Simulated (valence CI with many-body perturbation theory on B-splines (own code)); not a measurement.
**E1 transitions of At IV**

Computed by configuration interaction combined with many-body perturbation theory (CI+MBPT): four valence electrons over a frozen Dirac-Fock core [Xe] 4f14 5d10, radial functions for each j: 11 s, 11 p, 9 d, 7 f, 5 g, 2 h, 1 i, with the one-electron correlation potential Σ1 (screened to all orders), the two-electron term Σ2, the three-electron term Σ3, Breit, model QED; selected single and double excitations, second order for the rest, scaled by the run's own slope (own B-spline code, finite nucleus).

No measured spectrum was set against this ion. As an estimate, levels hold to about 250 cm⁻¹ or 0.2 % of their energy and the worst to 1 %, as in measured heavy ions of charge 2 to 7; those with d or f electrons hold less well. Core correlation moves these levels by up to 15000 cm⁻¹, and in measured spectra 5 to 20 % of such shifts remained as error; rates that hang on mixing are uncertain with them. Among the levels kept, up to 280 cm⁻¹ of a level comes from second order outside the variational space, and about a tenth of that is noise between levels of different J, which matters for small intervals. The list stops below the first excitations out of the core.

Lines 151 to 200 of 264 in falling wavelength, among levels below 233101 cm⁻¹, chosen from the strongest by gf and those to the six lowest levels. Wavelengths and rates use the calculated energies, so an error of 300 cm⁻¹ moves a line at 1333 Å by 0.4 % and its rate by three times that or more. Electric multipoles are in the length gauge, E1 and E2 with the static RPA response of the core. Weak lines are less certain than strong ones. Lines between different terms over intervals too small for the method are left out, as are lines whose strength nearly cancels. Where a level lies close to another of its J and parity, the split of strength between their lines is uncertain. The highest levels of a list are the least certain.

Levels are named by their leading jj configuration (3d3/2^4 stands for four electrons in 3d with j = 3/2), which in mixed levels can hold well under half, so a name can repeat and another be missing. Letters in brackets count levels of one name in rising energy.

```
λ vac (Å)                       Upper                   Lower   A (s⁻¹)  S (a.u.)
     1333  (6s 6p1/2 6p3/2^2) J=2 [a]      (6s^2 6p3/2^2) J=2  2.06e+06  1.20e-02
     1317      (6s^2 6p1/2 6d3/2) J=2      (6s^2 6p3/2^2) J=2  2.98e+04  1.68e-04
     1307      (6s^2 6p3/2 7p3/2) J=2  (6s^2 6p1/2 6d5/2) J=3  6.12e+07  3.37e-01
     1292      (6s^2 6p1/2 6d3/2) J=1      (6s^2 6p3/2^2) J=0  7.57e+06  2.42e-02
     1267      (6s 6p1/2^2 6d3/2) J=2  (6s^2 6p1/2 6d3/2) J=1  1.06e+08  5.34e-01
     1231      (6s^2 6p1/2 6d5/2) J=3      (6s^2 6p3/2^2) J=2  1.78e+07  1.15e-01
     1212      (6s 6p1/2^2 6p3/2) J=2  (6s^2 6p1/2 6p3/2) J=2  5.06e+07  2.23e-01
     1196         (6s^2 6p1/2 7s) J=1      (6s^2 6p3/2^2) J=2  6.83e+06  1.73e-02
     1144      (6s 6p1/2^2 6p3/2) J=2  (6s^2 6p1/2 6p3/2) J=1  4.98e+07  1.84e-01
     1141  (6s 6p1/2 6p3/2^2) J=1 [a]      (6s^2 6p3/2^2) J=0  4.06e+07  8.94e-02
     1107      (6s^2 6p1/2 6d3/2) J=1      (6s^2 6p3/2^2) J=2  4.55e+06  9.14e-03
     1094      (6s^2 6p1/2 6d5/2) J=2      (6s^2 6p3/2^2) J=2  1.87e+05  6.03e-04
     1090      (6s 6p1/2 6p3/2^2) J=3      (6s^2 6p3/2^2) J=2  1.43e+07  6.39e-02
     1090      (6s 6p1/2^2 6d3/2) J=1  (6s^2 6p1/2 6d3/2) J=2  1.47e+08  2.81e-01
     1071      (6s 6p1/2^2 6d3/2) J=2  (6s^2 6p1/2 6d3/2) J=2  1.64e+08  4.97e-01
     1033      (6s^2 6p3/2 7p1/2) J=1  (6s 6p1/2^2 6p3/2) J=2  1.73e+06  2.82e-03
     1030      (5f5/2 6s^2 6p3/2) J=3  (6s 6p1/2^2 6p3/2) J=2  6.74e+06  2.54e-02
     1027      (6s^2 6p3/2 7p1/2) J=2  (6s 6p1/2^2 6p3/2) J=2  1.06e+06  2.84e-03
     1026      (6s 6p1/2^2 6p3/2) J=1  (6s^2 6p1/2 6p3/2) J=2  2.19e+08  3.50e-01
     1015  (6s 6p1/2 6p3/2^2) J=1 [b]      (6s^2 6p3/2^2) J=0  1.97e+06  3.05e-03
    994.5  (6s 6p1/2 6p3/2^2) J=1 [a]      (6s^2 6p3/2^2) J=2  2.44e+08  3.56e-01
    990.1      (5f7/2 6s^2 6p3/2) J=3  (6s 6p1/2^2 6p3/2) J=2  1.56e+07  5.22e-02
    986.3      (6s 6p1/2^2 6d3/2) J=1  (6s 6p1/2^2 6p3/2) J=1  2.69e+08  3.82e-01
    976.8      (6s 6p1/2^2 6p3/2) J=1  (6s^2 6p1/2 6p3/2) J=1  1.40e+08  1.93e-01
    974.0      (5f5/2 6s^2 6p3/2) J=2  (6s 6p1/2^2 6p3/2) J=2  2.49e+06  5.69e-03
    966.3  (6s 6p1/2 6p3/2^2) J=2 [b]      (6s^2 6p3/2^2) J=2  1.66e+08  3.69e-01
    956.0      (6s^2 6p3/2 7p3/2) J=3  (6s 6p1/2^2 6p3/2) J=2  2.22e+06  6.72e-03
    955.2         (6s^2 6p3/2 7s) J=1      (6s^2 6p3/2^2) J=0  1.58e+07  2.04e-02
    954.6      (5f5/2 6s^2 6p3/2) J=1  (6s 6p1/2^2 6p3/2) J=2  2.46e+06  3.17e-03
    950.0      (6s^2 6p3/2 7p3/2) J=1  (6s 6p1/2^2 6p3/2) J=2  1.84e+06  2.33e-03
    941.4  (6s 6p1/2 6p3/2^2) J=2 [a]  (6s^2 6p1/2 6p3/2) J=2  1.16e+07  2.39e-02
    939.0      (6s^2 6p3/2 7p3/2) J=2  (6s 6p1/2^2 6p3/2) J=2  4.92e+02  1.00e-06
    933.8      (6s^2 6p1/2 6d3/2) J=2  (6s^2 6p1/2 6p3/2) J=2  2.25e+08  4.51e-01
    915.2      (6s^2 6p3/2 6d3/2) J=1      (6s^2 6p3/2^2) J=0  3.73e+07  4.23e-02
    912.9      (5f7/2 6s^2 6p3/2) J=2  (6s 6p1/2^2 6p3/2) J=2  1.28e+05  2.41e-04
    899.9  (6s 6p1/2 6p3/2^2) J=2 [a]  (6s^2 6p1/2 6p3/2) J=1  1.80e+08  3.25e-01
    897.4  (6s 6p1/2 6p3/2^2) J=1 [b]      (6s^2 6p3/2^2) J=2  2.29e+08  2.45e-01
    892.9      (6s^2 6p1/2 6d3/2) J=2  (6s^2 6p1/2 6p3/2) J=1  6.55e+06  1.15e-02
    889.3      (6s^2 6p1/2 6d5/2) J=3  (6s^2 6p1/2 6p3/2) J=2  1.01e+09  2.46e+00
    883.7      (6s^2 6p3/2 6d5/2) J=2      (6s^2 6p3/2^2) J=2  1.23e+09  2.10e+00
    871.1         (6s^2 6p1/2 7s) J=1  (6s^2 6p1/2 6p3/2) J=2  2.50e+09  2.45e+00
    859.2      (6s 6p1/2^2 6d3/2) J=1  (6s 6p1/2^2 6p3/2) J=2  5.92e+07  5.56e-02
    850.3         (6s^2 6p3/2 7s) J=1      (6s^2 6p3/2^2) J=2  1.45e+09  1.32e+00
    847.7         (6s^2 6p3/2 7s) J=2      (6s^2 6p3/2^2) J=2  8.89e+08  1.34e+00
    847.7      (6s 6p1/2^2 6d3/2) J=2  (6s 6p1/2^2 6p3/2) J=2  5.28e+08  7.93e-01
    841.7      (6s^2 6p3/2 6d3/2) J=3      (6s^2 6p3/2^2) J=2  3.94e+08  8.11e-01
    840.5         (6s^2 6p1/2 7s) J=0  (6s^2 6p1/2 6p3/2) J=1  3.44e+09  1.01e+00
    835.4         (6s^2 6p1/2 7s) J=1  (6s^2 6p1/2 6p3/2) J=1  6.60e+08  5.70e-01
    831.9      (6s^2 6p3/2 6d5/2) J=1      (6s^2 6p3/2^2) J=0  5.48e+09  4.67e+00
    822.9      (6s^2 6p1/2 6d3/2) J=1  (6s^2 6p1/2 6p3/2) J=2  1.72e+07  1.42e-02
```

The calculation behind this needed 8.3 min of wall time on one thread of Intel Xeon at 2.3 GHz. The host was shared, so the time is rough.
